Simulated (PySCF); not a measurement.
How methods differ on the ionisation energy of Ra⁴⁶⁺

Ra⁴⁶⁺ [Kr] 4d6 [4d3/2^4 4d5/2^2, M_J = 4] → Ra⁴⁷⁺ [Kr] 4d5 [4d3/2^4 4d5/2^1, M_J = 5/2], as a difference of total energies. Calculation: PySCF 2.14, in an even-tempered Gaussian basis (16 s from 6.3 bohr⁻², ratio 2.8; 14 p from 8.2 bohr⁻², ratio 2.8; 9 d from 8.2 bohr⁻², ratio 2.8; 3 f from 33 bohr⁻², ratio 3); the two-component X2C-1e Hamiltonian. Correlated levels: [Ar] 3d10 frozen; the 90 highest virtual spinors dropped. "Screened" scales the spin-orbit matrix elements by Boettger's factors to mimic the two-electron term; Breit and QED terms are absent.

| method | ionisation energy (eV) |
| --- | --- |
| GHF (spin-free) | 2487.0 |
| GMP2 (spin-free) | 2487.4 |
| GHF (screened spin-orbit) | 2477.4 |
| GMP2 (screened spin-orbit) | 2477.1 |

Breit and QED terms and the two-electron picture change are absent.

The spin-free rows relax to the high-spin LS determinant and lack the spin-orbit shift.

The labels give the starting determinants; with spin-orbit coupling the two ends relaxed to ⟨J²⟩ = 20.00, ⟨L²⟩ = 13.38, ⟨S²⟩ = 2.91 and ⟨J²⟩ = 8.75, ⟨L²⟩ = 6.84, ⟨S²⟩ = 2.80.

For comparison: 2477 ± 4 eV (theoretical estimate listed by NIST; NIST Atomic Spectra Database, ionization energies).
